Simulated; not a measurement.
A set of 12 reactions (ligand exchange), with CCSD(T)/CBS values in kJ/mol:

```
                                                                            reaction      ΔE
                     `C[SiH2][SiH](O)O` + `O=C[SeH]` → `C[SiH2][Se]C=O` + `O[SiH2]O`   -83.9
                             `F[CH](F)[GeH3]` + `O=C[SeH]` → `O=C[Se][GeH3]` + `FCF`  -109.0
`[AlH2][SiH2][SiH2][SiH3]` + `[AlH2][SH]` → `[AlH2][S][AlH2]` + `[SiH3][SiH2][SiH3]`  -102.5
           `[AlH2][SiH2][SiH3]` + `OCS[SiH3]` → `[AlH2][O]CS[SiH3]` + `[SiH3][SiH3]`  -149.2
              `[BH2][GaH][SiH3]` + `CCNC(C)(C)C` → `BN(CC)C(C)(C)C` + `[SiH3][GaH2]`  -159.1
                             `FC[SiH2]F` + `O[SiH](O)O` → `O[SiH](O)O[SiH2]F` + `CF`  -150.1
                                                  `O[SiH2]I` + H₂S → `O[SiH2]S` + HI    26.0
                                       `[F][GeH2][Cl]` + H₂S → `[F][GeH2][SH]` + HCl    23.3
              `[BH2][GaH][SiH3]` + `N[SiH](O)S` → `N[SiH](O)S[SiH3]` + `[BH2][GaH2]`   -40.2
                           `CO[SiH2]S[SiH2]O` + `OC=S` → `O[SiH2]OC=S` + `CO[SiH2]S`   -13.8
                                   `O[SiH2]SBF` + `[AsH3]` → `O[SiH2][AsH2]` + `FBS`    38.5
                                   `BC(C)Cl` + `O[SiH](O)F` → `BO[SiH](O)F` + `CCCl`  -117.1
```

Isolated molecules relaxed with PBE0-D4/def2-TZVP; ΔE leaves out vibrations. CBS: MP2 limit from def2 TZ/QZ plus the TZ coupled-cluster correction, frozen cores. This one scheme is used for every species. Functionals use def2-TZVPP. def2 core potentials past Kr. For As, Ga, Ge, I, Se outer-core shells are correlated without core-valence functions, which leaves a few kJ/mol of doubt a bond. Scalar relativity is left out up to krypton. One conformer a species, not always the lowest. Close contacts that the SMILES don't draw, and that count in the energies: H···Al 2.01 Å in `[AlH2][SiH2][SiH2][SiH3]`; S···Al 2.50 Å in `[AlH2][O]CS[SiH3]`; Cl···B 2.13 Å in `BC(C)Cl`.

Q: Give the mean, mean absolute and largest difference (level minus CCSD(T)/CBS, kJ/mol) for: PBE-D4, r2SCAN-D4, PBE0-D4, ωB97X-V, ωB97M-V, B2PLYP, PBE, PBE0, HF/def2-TZVPP, MP2/def2-TZVPP, HF/def2-QZVPP, SCS-MP2/def2-QZVPP, HF/CBS(def2), MP2/CBS(def2). (Best estimate.)

A: the program gave:
```tsv
level	mean	mean absolute	largest
PBE-D4	9.4	11.1	22.0
r2SCAN-D4	2.8	4.0	7.2
PBE0-D4	5.8	6.6	14.9
ωB97X-V	1.5	3.0	8.9
ωB97M-V	0.3	3.4	5.7
B2PLYP	-1.4	3.0	-8.7
PBE	9.8	11.6	21.6
PBE0	6.2	7.2	14.6
HF/def2-TZVPP	-8.3	14.0	-36.2
MP2/def2-TZVPP	-3.9	5.1	-11.0
HF/def2-QZVPP	-9.0	14.6	-38.1
SCS-MP2/def2-QZVPP	-4.7	5.8	-12.6
HF/CBS(def2)	-9.1	14.7	-38.4
MP2/CBS(def2)	-3.6	6.2	-11.6
```

The largest T1 diagnostic in the set is 0.018, for `OC=S` (customary mark 0.02).

CCSD(T)/CBS is a level of theory with its own doubt, and the functionals carry their triple-zeta basis error, so these figures describe this set and don't rank the functionals.

Wall-clock times of runs on species here (2 to 24 atoms): PBE-D4/def2-TZVPP single point (45 runs), 0.2 to 12 s each on 2 to 4 threads, plus one NVIDIA H100 GPU for 4 of the runs; B97M-V/def2-TZVPP single point (39 runs), 0.55 to 24 s each on 2 to 4 threads, plus one NVIDIA H100 GPU for 2 of the runs; MP2/def2-QZVPP single point (34 runs), 2.5 to 42 s each on 2 to 4 threads, plus one NVIDIA H100 GPU for 4 of the runs; PBE0-D4/def2-TZVP vibrational analysis (37 runs), 1.5 s to 4.3 min each on 2 to 4 threads, plus one NVIDIA H100 GPU for one of the runs. They ran on various AMD EPYC, Arm Neoverse and Intel Xeon processors (where recorded). Some hosts and some GPUs were shared with other jobs. The program was a development build.
